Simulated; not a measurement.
Values are calculated unless marked as measured or tabulated.
Initial-state core-level shifts of neutral copernicium when its valence configuration changes from [Rn] 5f14 6d10 7s2. Code: a radial shooting solver on a logarithmic mesh with Libxc functionals. Model: scalar-relativistic Kohn-Sham, PBEsol, spin-polarised, spherical densities, finite nucleus; open shells are filled with parallel spins first (spin-orbit coupling, left out, can overturn this in heavy ions); Fermi nuclear charge, rms radius 6.07 fm (estimated from 0.836 A^(1/3) + 0.57 fm). Shifts are changes of the shell-averaged eigenvalues in eV (positive: less bound); the change of the density at the nucleus, which sets a Mossbauer isomer shift, is in e/bohr^3, on a base of 4.048e+07.

valence,4p,4f,6s,6p,density at nucleus
5f14 6d10 7s1 7p1,-2.567,-2.567,-2.573,-2.588,-1634
5f12 6d10 7s2 7p2,-28.298,-28.537,-17.552,-13.867,+2605
5f13 6d10 7s2 7p1,-14.084,-14.200,-8.863,-7.042,+1284
5f14 6d9 7s2 7p1,-4.563,-4.562,-4.499,-4.310,+397
5f13 6d10 7s1 7p2,-16.227,-16.343,-11.002,-9.175,-625
5f14 6d10 7s1.5 7p0.5,-1.400,-1.400,-1.403,-1.413,-779
5f14 6d8 7s2 7p2,-8.812,-8.812,-8.643,-8.208,+787

Cost: 8 timed runs behind this took 0.32 to 0.34 s of wall time each (median 0.34 s), on one thread (processor not recorded).
